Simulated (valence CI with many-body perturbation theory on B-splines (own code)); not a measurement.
At79+: calculated level list

Method: relativistic CI+MBPT: four valence electrons over a frozen Dirac-Fock core [He], a basis of 11 s, 11 p, 10 d, 8 f, 5 g, 2 h functions for each j, with the one-electron correlation potential Σ1 (screened to all orders), the two-electron term Σ2, the three-electron term Σ3, Breit, model QED; selected single and double excitations, second order for the rest, scaled by the run's own slope (own B-spline code, finite nucleus).

No measured spectrum was set against this ion. As an estimate, large intervals hold to a few tenths of a per cent, small ones and those within an open d or f shell to about a per cent. Among the levels kept, up to 1100 cm⁻¹ of a level comes from second order outside the variational space, and about a tenth of that is noise between levels of different J, which matters for small intervals.

Levels 1 to 45 of 184, with energies above the lowest level, (2s^2 2p1/2^2) J=0. "Leading %" is the weight of the configuration and term that name the level; weights of strongly mixed levels are sums over their largest components and can fall short. In the jj column 3d3/2^4 stands for four electrons in 3d with j = 3/2.

| No. | Configuration | Term | J | E (eV) | Leading % | g | Second component | Leading jj |
| --- | --- | --- | --- | --- | --- | --- | --- | --- |
| 1 | 2s2 2p2 | 3P | 0 | 0 | 68 |  | 32 % 2s2 2p2 1S | 2s^2 2p1/2^2 (100 %) |
| 2 | 2s2 2p2 | 3P | 1 | 2713 | 100 | 1.458 |  | 2s^2 2p1/2 2p3/2 (100 %) |
| 3 | 2s2 2p2 | 1D | 2 | 2731 | 66 | 1.117 | 34 % 2s2 2p2 3P | 2s^2 2p1/2 2p3/2 (100 %) |
| 4 | 2s 2p3 | 3P° | 2 | 3097 | 49 | 1.466 | 24 % 2s 2p3 5S° | 2s 2p1/2^2 2p3/2 (100 %) |
| 5 | 2s 2p3 | 1P° | 1 | 3203 | 32 | 1.110 | 30 % 2s 2p3 3D° | 2s 2p1/2^2 2p3/2 (100 %) |
| 6 | 2s2 2p2 | 3P | 2 | 5481 | 65 | 1.281 | 34 % 2s2 2p2 1D | 2s^2 2p3/2^2 (99 %) |
| 7 | 2s2 2p2 | 1S | 0 | 5558 | 67 |  | 32 % 2s2 2p2 3P | 2s^2 2p3/2^2 (99 %) |
| 8 | 2s 2p3 | 5S° | 2 | 5777 | 51 | 1.536 | 46 % 2s 2p3 3D° | 2s 2p1/2 2p3/2^2 (100 %) |
| 9 | 2s 2p3 | 3D° | 3 | 5824 | 100 | 1.279 |  | 2s 2p1/2 2p3/2^2 (100 %) |
| 10 | 2s 2p3 | 3P° | 0 | 5906 | 100 |  |  | 2s 2p1/2 2p3/2^2 (100 %) |
| 11 | 2s 2p3 | 3S° | 1 | 5933 | 54 | 1.292 | 44 % 2s 2p3 3D° | 2s 2p1/2 2p3/2^2 (100 %) |
| 12 | 2s 2p3 | 1D° | 2 | 5940 | 74 | 1.031 | 21 % 2s 2p3 3D° | 2s 2p1/2 2p3/2^2 (100 %) |
| 13 | 2s 2p3 | 3P° | 1 | 5946 | 65 | 1.270 | 33 % 2s 2p3 1P° | 2s 2p1/2 2p3/2^2 (100 %) |
| 14 | 2p4 | 3P | 2 | 6346 | 67 | 1.289 | 32 % 2p4 1D | 2p1/2^2 2p3/2^2 (99 %) |
| 15 | 2p4 | 1S | 0 | 6425 | 65 |  | 34 % 2p4 3P | 2p1/2^2 2p3/2^2 (99 %) |
| 16 | 2s 2p3 | 3P° | 2 | 8617 | 51 | 1.430 | 20 % 2s 2p3 5S° | 2s 2p3/2^3 (100 %) |
| 17 | 2s 2p3 | 1P° | 1 | 8723 | 35 | 1.135 | 26 % 2s 2p3 3D° | 2s 2p3/2^3 (100 %) |
| 18 | 2p4 | 3P | 1 | 9083 | 100 | 1.458 |  | 2p1/2 2p3/2^3 (100 %) |
| 19 | 2p4 | 1D | 2 | 9100 | 68 | 1.109 | 32 % 2p4 3P | 2p1/2 2p3/2^3 (100 %) |
| 20 | 2p4 | 3P | 0 | 11887 | 66 |  | 34 % 2p4 1S | 2p3/2^4 (100 %) |
| 21 | 2s2 2p 3s | 3P° | 0 | 14530 | 100 |  |  | 2s^2 2p1/2 3s (100 %) |
| 22 | 2s2 2p 3s | 3P° | 1 | 14534 | 67 | 1.286 | 33 % 2s2 2p 3s 1P° | 2s^2 2p1/2 3s (100 %) |
| 23 | 2s2 2p 3p | 3D | 1 | 14641 | 74 | 0.618 | 22 % 2s2 2p 3p 1P | 2s^2 2p1/2 3p1/2 (100 %) |
| 24 | 2s2 2p 3p | 3P | 0 | 14704 | 67 |  | 32 % 2s2 2p 3p 1S | 2s^2 2p1/2 3p1/2 (99 %) |
| 25 | 2s 2p2 3s | 5P | 1 | 14886 | 40 | 1.976 | 32 % 2s 2p2 3s 3S | 2s 2p1/2^2 3s (100 %) |
| 26 | 2s 2p2 3s | 3P | 0 | 14934 | 67 |  | 32 % 2s 2p2 3s 1S | 2s 2p1/2^2 3s (99 %) |
| 27 | 2s 2p2 3p | 3P° | 1 | 15007 | 33 | 1.309 | 20 % 2s 2p2 3p 5D° | 2s 2p1/2^2 3p1/2 (100 %) |
| 28 | 2s 2p2 3p | 3P° | 0 | 15009 | 53 |  | 40 % 2s 2p2 3p 5D° | 2s 2p1/2^2 3p1/2 (100 %) |
| 29 | 2s2 2p 3p | 3D | 2 | 15470 | 51 | 1.134 | 32 % 2s2 2p 3p 1D | 2s^2 2p1/2 3p3/2 (100 %) |
| 30 | 2s2 2p 3p | 3P | 1 | 15471 | 49 | 1.492 | 30 % 2s2 2p 3p 3S | 2s^2 2p1/2 3p3/2 (100 %) |
| 31 | 2s2 2p 3d | 3F° | 2 | 15547 | 75 | 0.732 | 20 % 2s2 2p 3d 1D° | 2s^2 2p1/2 3d3/2 (100 %) |
| 32 | 2s2 2p 3d | 3D° | 1 | 15576 | 50 | 0.824 | 33 % 2s2 2p 3d 1P° | 2s^2 2p1/2 3d3/2 (100 %) |
| 33 | 2s2 2p 3d | 3P° | 2 | 15763 | 46 | 1.286 | 34 % 2s2 2p 3d 3D° | 2s^2 2p1/2 3d5/2 (95 %) |
| 34 | 2s2 2p 3d | 3F° | 3 | 15768 | 45 | 1.084 | 32 % 2s2 2p 3d 1F° | 2s^2 2p1/2 3d5/2 (100 %) |
| 35 | 2s 2p2 3p | 3P° | 2 | 15830 | 36 | 1.472 | 17 % 2s 2p2 3p 5P° | 2s 2p1/2^2 3p3/2 (95 %) |
| 36 | 2s 2p2 3p | 3D° | 1 | 15835 | 29 | 1.144 | 22 % 2s 2p2 3p 1P° | 2s 2p1/2^2 3p3/2 (100 %) |
| 37 | 2s 2p2 3d | 3D | 1 | 15905 | 48 | 0.476 | 34 % 2s 2p2 3d 5F | 2s 2p1/2^2 3d3/2 (100 %) |
| 38 | 2s 2p2 3d | 3D | 2 | 15911 | 30 | 1.087 | 15 % 2s 2p2 3d 3F | 2s 2p1/2^2 3d3/2 (100 %) |
| 39 | 2s 2p2 3d | 3D | 3 | 16116 | 39 | 1.314 | 16 % 2s 2p2 3d 5D | 2s 2p1/2^2 3d5/2 (100 %) |
| 40 | 2s 2p2 3d | 3D | 2 | 16136 | 26 | 1.039 | 24 % 2s 2p2 3d 3F | 2s 2p1/2^2 3d5/2 (100 %) |
| 41 | 2s2 2p 3s | 3P° | 2 | 17311 | 99 | 1.457 |  | 2s^2 2p3/2 3s (99 %) |
| 42 | 2s2 2p 3s | 1P° | 1 | 17322 | 66 | 1.112 | 33 % 2s2 2p 3s 3P° | 2s^2 2p3/2 3s (99 %) |
| 43 | 2s2 2p 3p | 3P | 1 | 17446 | 50 | 1.441 | 28 % 2s2 2p 3p 3S | 2s^2 2p3/2 3p1/2 (98 %) |
| 44 | 2s2 2p 3p | 3D | 2 | 17447 | 48 | 1.129 | 33 % 2s2 2p 3p 1D | 2s^2 2p3/2 3p1/2 (98 %) |
| 45 | 2s 2p2 3s | 5P | 2 | 17565 | 83 | 1.706 | 9 % 2s 2p2 3s 3P | 2s 2p1/2 2p3/2 3s (99 %) |

The ionisation energy to 2s2 2p 2P°_1/2 of the next ion comes out as 25580 eV (NIST: 25580 ± 140 eV (theoretical)). All 184 levels together are meant to be complete up to 21090 eV.

Cost: the calculation behind this needed 1.8 min of wall time on one thread of Arm Neoverse V1. The host was shared, so the time is rough.
